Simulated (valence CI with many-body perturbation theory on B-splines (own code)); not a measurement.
**E1 transitions of Es⁸³⁺**

Level of theory: valence CI with perturbative core correlation (CI+MBPT): six valence electrons over a frozen Dirac-Fock core [Ne], a basis of 9 s, 9 p, 8 d, 6 f, 3 g, 1 h functions for each j, with the one-electron correlation potential Σ1 (screened to all orders), the two-electron term Σ2, the three-electron term Σ3, Breit, model QED; selected single and double excitations, second order for the rest, scaled by the run's own slope (own B-spline code, finite nucleus).

The last digits are not significant, and no measured levels were compared; by estimate large intervals hold to a few tenths of a per cent, small ones and those within an open d or f shell to about a per cent. Among the levels kept, up to 1400 cm⁻¹ of a level comes from second order outside the variational space, and about a tenth of that is noise between levels of different J, which matters for small intervals.

Lines 101 to 150 of 204 in falling wavelength, among levels below 2215.9 eV, chosen from the strongest by gf and those to the six lowest levels. Wavelengths and rates use the calculated energies. Electric multipoles are in the length gauge with retardation, E1 and E2 with the static RPA response of the core. Weak lines are less certain than strong ones. Lines between different terms over intervals too small for the method are left out, as are lines whose strength nearly cancels. The highest levels of a list are the least certain.

Levels are named by their leading jj configuration (3d3/2^4 stands for four electrons in 3d with j = 3/2), which in mixed levels can hold well under half, so a name can repeat and another be missing. Letters in brackets count levels of one name in rising energy.

```csv
λ vac (Å),Upper,Lower,A (s⁻¹),S (a.u.) with core polarisation,S without
29.15,(3s^2 3p1/2 3p3/2^2 3d3/2) J=1 [d],(3s^2 3p1/2 3p3/2^3) J=2,8.99e+09,3.30e-04,3.35e-04
19.13,(3s^2 3p1/2 3p3/2^2 3d5/2) J=1 [a],(3s^2 3p1/2 3p3/2^3) J=2,3.89e+11,4.03e-03,4.07e-03
18.80,(3s^2 3p1/2^2 3d5/2^2) J=2,(3s^2 3p1/2^2 3p3/2 3d5/2) J=1,7.53e+11,1.24e-02,1.25e-02
18.78,(3s^2 3p1/2 3p3/2^2 3d5/2) J=1 [a],(3s^2 3p1/2 3p3/2^3) J=1,2.35e+11,2.30e-03,2.32e-03
18.72,(3s^2 3p1/2^2 3d5/2^2) J=4,(3s^2 3p1/2^2 3p3/2 3d5/2) J=3,2.03e+12,5.91e-02,5.96e-02
18.70,(3s^2 3p1/2 3p3/2^2 3d5/2) J=0,(3s^2 3p1/2 3p3/2^3) J=1,6.07e+11,1.96e-03,1.98e-03
18.59,(3s^2 3p1/2^2 3d3/2 3d5/2) J=3,(3s^2 3p1/2^2 3p3/2 3d3/2) J=3,2.44e+11,5.41e-03,5.46e-03
18.52,(3s^2 3p1/2^2 3p3/2 3d5/2) J=2,(3s^2 3p1/2^2 3p3/2^2) J=2,9.20e+11,1.44e-02,1.46e-02
18.45,(3s^2 3p1/2 3p3/2^2 3d5/2) J=2 [a],(3s^2 3p1/2 3p3/2^3) J=2,2.11e+10,3.28e-04,3.30e-04
18.31,(3s^2 3p1/2^2 3d5/2^2) J=2,(3s^2 3p1/2^2 3p3/2 3d5/2) J=3,3.91e+11,5.93e-03,5.98e-03
18.24,(3s^2 3p1/2^2 3d3/2 3d5/2) J=3,(3s^2 3p1/2^2 3p3/2 3d3/2) J=2,1.15e+12,2.41e-02,2.43e-02
18.18,(3s^2 3p1/2^2 3d3/2 3d5/2) J=2,(3s^2 3p1/2^2 3p3/2 3d3/2) J=1,9.04e+11,1.34e-02,1.35e-02
18.17,(3s^2 3p1/2^2 3p3/2 3d5/2) J=1,(3s^2 3p1/2^2 3p3/2^2) J=0,1.45e+12,1.29e-02,1.30e-02
18.17,(3s^2 3p1/2^2 3d3/2 3d5/2) J=2,(3s^2 3p1/2^2 3p3/2 3d3/2) J=3,5.03e+10,7.45e-04,7.51e-04
18.12,(3s^2 3p1/2 3p3/2^2 3d5/2) J=2 [a],(3s^2 3p1/2 3p3/2^3) J=1,7.12e+10,1.04e-03,1.05e-03
18.07,(3s^2 3p1/2 3p3/2^2 3d5/2) J=2 [b],(3s^2 3p1/2 3p3/2^3) J=2,4.71e+11,6.86e-03,6.92e-03
18.03,(3s^2 3p1/2^2 3d3/2 3d5/2) J=4,(3s^2 3p1/2^2 3p3/2 3d3/2) J=3,1.54e+12,4.00e-02,4.04e-02
18.02,(3s^2 3p1/2 3p3/2^2 3d5/2) J=1 [b],(3s^2 3p1/2 3p3/2^3) J=2,6.87e+11,5.95e-03,6.00e-03
17.96,(3s^2 3p1/2^2 3d3/2 3d5/2) J=1,(3s^2 3p1/2^2 3p3/2 3d3/2) J=0,7.75e+11,6.64e-03,6.70e-03
17.94,(3s^2 3p1/2^2 3d3/2 3d5/2) J=1,(3s^2 3p1/2^2 3p3/2 3d3/2) J=1,7.15e+11,6.11e-03,6.17e-03
17.87,(3s^2 3p1/2^2 3p3/2 3d5/2) J=3,(3s^2 3p1/2^2 3p3/2^2) J=2,2.54e+12,5.01e-02,5.06e-02
17.83,(3s^2 3p1/2^2 3d3/2 3d5/2) J=2,(3s^2 3p1/2^2 3p3/2 3d3/2) J=2,5.60e+11,7.84e-03,7.90e-03
17.79,(3s^2 3p1/2^2 3d5/2^2) J=0,(3s^2 3p1/2^2 3p3/2 3d5/2) J=1,3.41e+12,9.48e-03,9.56e-03
17.77,(3s^2 3p1/2 3p3/2^2 3d5/2) J=3 [c],(3s^2 3p1/2 3p3/2^3) J=2,3.05e+12,5.92e-02,5.97e-02
17.76,(3s^2 3p1/2 3p3/2^2 3d5/2) J=2 [b],(3s^2 3p1/2 3p3/2^3) J=1,2.02e+12,2.79e-02,2.81e-02
17.75,(3s^2 3p1/2 3p3/2^2 3d5/2) J=2 [c],(3s^2 3p1/2 3p3/2^3) J=2,2.10e+12,2.89e-02,2.92e-02
17.70,(3s^2 3p1/2^2 3d5/2^2) J=4,(3s^2 3p1/2^2 3p3/2 3d5/2) J=4,7.69e+11,1.90e-02,1.91e-02
17.70,(3s^2 3p1/2 3p3/2^2 3d5/2) J=1 [b],(3s^2 3p1/2 3p3/2^3) J=1,1.88e+12,1.54e-02,1.56e-02
17.67,(3s^2 3p1/2^2 3d5/2^2) J=2,(3s^2 3p1/2^2 3p3/2 3d5/2) J=2,1.96e+12,2.67e-02,2.70e-02
17.60,(3s^2 3p1/2^2 3d3/2 3d5/2) J=1,(3s^2 3p1/2^2 3p3/2 3d3/2) J=2,9.66e+10,7.80e-04,7.87e-04
17.44,(3s^2 3p1/2 3p3/2^2 3d5/2) J=2 [c],(3s^2 3p1/2 3p3/2^3) J=1,1.34e+12,1.75e-02,1.77e-02
17.42,(3s^2 3p1/2^2 3p3/2 3d5/2) J=1,(3s^2 3p1/2^2 3p3/2^2) J=2,1.86e+11,1.46e-03,1.47e-03
12.41,(3s^2 3p1/2^2 3d5/2^2) J=4,(3s^2 3p1/2^2 3p3/2 3d3/2) J=3,4.29e+09,3.64e-05,3.68e-05
12.23,(3s^2 3p1/2^2 3d5/2^2) J=2,(3s^2 3p1/2^2 3p3/2 3d3/2) J=1,4.93e+09,2.23e-05,2.25e-05
12.23,(3s^2 3p1/2^2 3d5/2^2) J=2,(3s^2 3p1/2^2 3p3/2 3d3/2) J=3,1.32e+09,5.94e-06,5.98e-06
12.07,(3s^2 3p1/2^2 3d5/2^2) J=2,(3s^2 3p1/2^2 3p3/2 3d3/2) J=2,1.98e+09,8.59e-06,8.66e-06
11.79,(3s^2 3p1/2^2 3d5/2^2) J=0,(3s^2 3p1/2^2 3p3/2 3d3/2) J=1,2.85e+08,2.31e-07,2.34e-07
10.89,(3s^2 3p1/2 3p3/2^3) J=1,(3s^2 3p1/2^2 3p3/2 3d3/2) J=0,1.83e+09,3.50e-06,3.53e-06
10.89,(3s^2 3p1/2 3p3/2^3) J=1,(3s^2 3p1/2^2 3p3/2 3d3/2) J=1,3.21e+09,6.14e-06,6.22e-06
10.77,(3s^2 3p1/2 3p3/2^3) J=2,(3s^2 3p1/2^2 3p3/2 3d3/2) J=1,1.21e+10,3.73e-05,3.77e-05
10.77,(3s^2 3p1/2 3p3/2^3) J=2,(3s^2 3p1/2^2 3p3/2 3d3/2) J=3,5.20e+07,1.60e-07,1.61e-07
10.76,(3s^2 3p1/2 3p3/2^3) J=1,(3s^2 3p1/2^2 3p3/2 3d3/2) J=2,2.04e+02,3.76e-13,2.75e-12
10.65,(3s^2 3p1/2 3p3/2^3) J=2,(3s^2 3p1/2^2 3p3/2 3d3/2) J=2,9.92e+09,2.96e-05,2.99e-05
8.594,(3s 3p1/2^2 3p3/2^2 3d3/2) J=4,(3s^2 3p1/2^2 3p3/2 3d5/2) J=3,1.34e+11,3.78e-04,3.83e-04
8.484,(3s 3p1/2^2 3p3/2^2 3d3/2) J=3 [a],(3s^2 3p1/2^2 3p3/2 3d5/2) J=2,5.44e+10,1.15e-04,1.16e-04
8.421,(3s 3p1/2^2 3p3/2^2 3d3/2) J=2 [b],(3s^2 3p1/2^2 3p3/2 3d5/2) J=1,7.67e+10,1.13e-04,1.14e-04
8.375,(3s 3p1/2^2 3p3/2^2 3d3/2) J=3 [b],(3s^2 3p1/2^2 3p3/2 3d5/2) J=3,3.24e+10,6.57e-05,6.65e-05
7.048,(3s 3p1/2^2 3p3/2^2 3d3/2) J=2 [a],(3s^2 3p1/2^2 3p3/2 3d3/2) J=1,2.70e+12,2.33e-03,2.36e-03
7.046,(3s 3p1/2^2 3p3/2^2 3d3/2) J=2 [a],(3s^2 3p1/2^2 3p3/2 3d3/2) J=3,1.74e+10,1.50e-05,1.52e-05
7.028,(3s 3p1/2^2 3p3/2^2 3d3/2) J=1 [a],(3s^2 3p1/2^2 3p3/2 3d3/2) J=0,3.20e+12,1.65e-03,1.66e-03
```

Timing: the run behind this took 12 min of wall time on one thread of Intel Xeon at 2.3 GHz. The host was shared with other jobs, which can slow a run.
